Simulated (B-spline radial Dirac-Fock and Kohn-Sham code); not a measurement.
Ionisation of each subshell: Cf⁶⁺

System: californium as Cf⁶⁺ in the configuration [Rn] 5f6; nuclear rms radius 5.8435 fm (A = 251).

The run's input, task.json:

```json
{"items": [{
  "Z": 98,
  "q": 6,
  "cfg": [[1, 0, 2], [2, 0, 2], [2, 1, 6], [3, 0, 2], [3, 1, 6], [3, 2, 10], [4, 0, 2], [4, 1, 6], [4, 2, 10], [4, 3, 14], [5, 0, 2], [5, 1, 6], [5, 2, 10], [5, 3, 6], [6, 0, 2], [6, 1, 6]],
  "A": 251,
  "rrms": 5.8435,
  "do": ["binding"]
}]}
```

Run with: `python xray_run.py task.json out`

The computed values come from a radial B-spline solver: Dirac-Fock energy differences between relaxed states, corrected for Breit and QED terms. Electron correlation is not included. Energies are counted from the vacuum level.

All terms are in eV, carry their sign (relaxation lowers the binding energy) and add up to the binding energy; ⟨r⟩ is the mean radius of the orbital in the initial state.

```tsv
subshell	−ε (Koopmans)	relaxation	Gaunt	retardation	self-energy	vacuum polarisation	binding energy	⟨r⟩ (bohr)
1s	136062.3	-109.01	-664.82	64.77	-443.72	122.09	135031.6	0.012
2s	26314.5	-64.39	-83.73	6.68	-75.89	20.37	26117.6	0.051
2p1/2	25410.1	-70.75	-140.30	12.61	-9.18	3.03	25205.5	0.041
2p3/2	20139.1	-63.25	-85.67	21.17	-7.06	-0.58	20003.7	0.052
3s	6932.7	-35.99	-17.05	1.40	-17.83	4.82	6868.0	0.133
3p1/2	6519.7	-37.78	-28.33	2.03	-2.63	0.80	6453.8	0.125
3p3/2	5273.8	-33.66	-16.76	4.37	-1.92	-0.18	5225.6	0.145
3d3/2	4633.5	-37.64	-12.57	1.26	1.08	-0.21	4585.4	0.125
3d5/2	4392.2	-36.34	-8.86	1.37	0.48	-0.19	4348.7	0.130
4s	1943.6	-16.36	-4.05	0.33	-4.85	1.32	1920.0	0.288
4p1/2	1752.4	-16.61	-6.83	0.46	-0.62	0.21	1729.0	0.286
4p3/2	1413.2	-14.48	-3.62	1.07	-0.44	-0.07	1395.7	0.323
4d3/2	1111.4	-14.91	-2.15	0.17	0.34	-0.07	1094.7	0.317
4d5/2	1050.1	-14.31	-1.24	0.21	0.19	-0.06	1034.9	0.328
4f5/2	652.1	-15.44	0.00	-0.11	0.31	-0.05	636.8	0.312
4f7/2	635.6	-15.11	0.41	-0.11	0.25	-0.05	621.0	0.318
5s	526.8	-6.06	-0.92	0.07	-1.26	0.35	518.9	0.592
5p1/2	446.3	-5.80	-1.54	0.09	-0.12	0.05	439.0	0.611
5p3/2	360.1	-4.75	-0.72	0.25	-0.07	-0.02	354.8	0.686
5d3/2	238.6	-4.12	-0.27	0.01	0.10	-0.02	234.3	0.751
5d5/2	225.3	-3.84	-0.08	0.02	0.07	-0.02	221.4	0.777
5f	93.55	-2.26	0.17	-0.03	0.06	-0.01	91.48	1.016
6s	145.5	-0.99	-0.19	0.01	-0.29	0.08	144.2	1.251
6p1/2	116.8	-0.89	-0.30	0.01	-0.02	0.01	115.6	1.346
6p3/2	98.57	-0.59	-0.12	0.05	-0.01	-0.01	97.89	1.522
```

For the deepest level, K (1s), the Breit terms make up -0.444 % of the binding energy, QED -0.238 % and orbital relaxation -0.081 %.

Spin-orbit splittings: 2p 5201.8 eV, 3p 1228.1 eV, 3d 236.7 eV, 4p 333.3 eV, 4d 59.82 eV, 4f 15.86 eV, 5p 84.19 eV, 5d 12.88 eV.

Going to the tabulated ground configuration of the next ion removes an electron from O6,7 (5f), computed at 91.48 eV. NIST lists 91 ± 2 eV as the ionisation energy of this species (theoretical), -0.48 eV from the computed value, within the stated uncertainty.
